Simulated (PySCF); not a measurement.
Cost against size for one kind of job: PySCF 2.14.0, density-fitted response routines, GIAO PBE0/pcSseg-1 NMR shielding, non-relativistic, gas phase; work: shieldings, ring-centre shieldings, charges and field gradients. Hardware: one thread of an Arm Neoverse N1, no GPU, on a shared host. Times come from a shared host and carry two figures at best. Peak memory is the resident size of the whole Python process, interpreter and libraries included.

```csv
species (SMILES),atoms,electrons,basis functions,SCF cycles,wall time,peak memory
CC(=O)[C@@H]1CN[SiH2]1,16,62,171,14,45 s,0.77 GiB
CC(=O)[SiH]1CNC1,16,62,171,14,45 s,0.77 GiB
B[Si@@]1(CC)C[C@@H]1F,17,62,176,14,?,?
C[C@@H]1C=[C]([GeH3])CN1,18,80,198,11,64 s,0.82 GiB
C[C@@H]1C[C@H](C)B(Cl)S1,18,78,200,12,62 s,0.90 GiB
CC(C)[C@@H]1CO[SiH2]S1,20,80,210,14,79 s,0.95 GiB
```

Question: Estimate the withheld figures.

Answer: `B[Si@@]1(CC)C[C@@H]1F`: 51 s, 0.80 GiB.

Question: Which species took longest, and how many times the shortest run?

Answer: `CC(C)[C@@H]1CO[SiH2]S1`, at 79 s: about 1.8 times the shortest (45 s).
